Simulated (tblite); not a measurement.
Species: C₆H₁₁AlSSi.
Geometry (GFN2-xTB, Å), atoms numbered from 1 in this order:
```xyz
20
C6H11AlSSi angstrom
C      0.6825   -2.7752   -0.3413
C      0.1334   -1.7089   -0.3881
C     -0.5288   -0.4340   -0.4046
Al     0.2641    1.0764   -1.4916
S      2.1806    2.0753   -1.1666
Si     3.2603    0.8967    0.2968
C     -2.0173   -0.4266   -0.8413
C     -2.2988    0.5307    0.3172
C     -0.9926    0.0974    0.9830
H      1.1719   -3.7029   -0.3218
H     -0.6130    1.6152   -2.6356
H      2.4083   -0.1618    0.8332
H      4.4161    0.3705   -0.4171
H      3.6423    1.8670    1.3152
H     -2.4998   -1.3957   -0.7238
H     -2.2250   -0.0407   -1.8468
H     -2.2413    1.5727   -0.0173
H     -3.2194    0.3827    0.8788
H     -0.3900    0.8831    1.4493
H     -1.1386   -0.7111    1.7001
```

Calculated harmonic vibrations of the isolated species, GFN2-xTB (tblite), most abundant isotopes, no scaling. The method is semi-empirical: single wavenumbers can be off by several per cent or more. Modes of hydrogen on aluminium and silicon can be 10 to 20 % off. One conformer, not necessarily the lowest. The optimisation stopped once no atom felt more than 0.01 eV/Å.

Lowest wavenumbers of the output (negative numbers stand for imaginary wavenumbers):
```
mode    cm-1
  1     -28.3
  2      10.9
  3      51.1
  4      63.8
  5      76.5
  6      95.8
  7     114.9
  8     155.7
  9     199.3
 10     243.2
```

Problem. Is this structure a minimum?

Solution. Not by this Hessian. 1 mode is imaginary beyond 20i (28i cm⁻¹), so at this level the point lies at or near a first-order saddle. The curvature is small, so loose convergence or finite differences may be the whole cause.

Problem. Which atoms move in the imaginary mode?

Solution. 28i: H13 (Si–H hydrogen) 21 %, H14 (Si–H hydrogen) 20 %, Si6 (SiH3 silicon) 13 %. These are shares of the mass-weighted motion.

Problem. What is the remedy?

Solution. Step along that mode in both directions, optimise again with tighter thresholds and repeat the frequencies. The zero-point energy of this point (87.2 kcal/mol) counts the 53 real modes alone, and thermal corrections from it aren't those of a minimum.

Hardware: an Arm Neoverse V1 with one thread (shared host). Cost: 1.2 s of wall time. This covers the Hessian and the dipole derivatives.
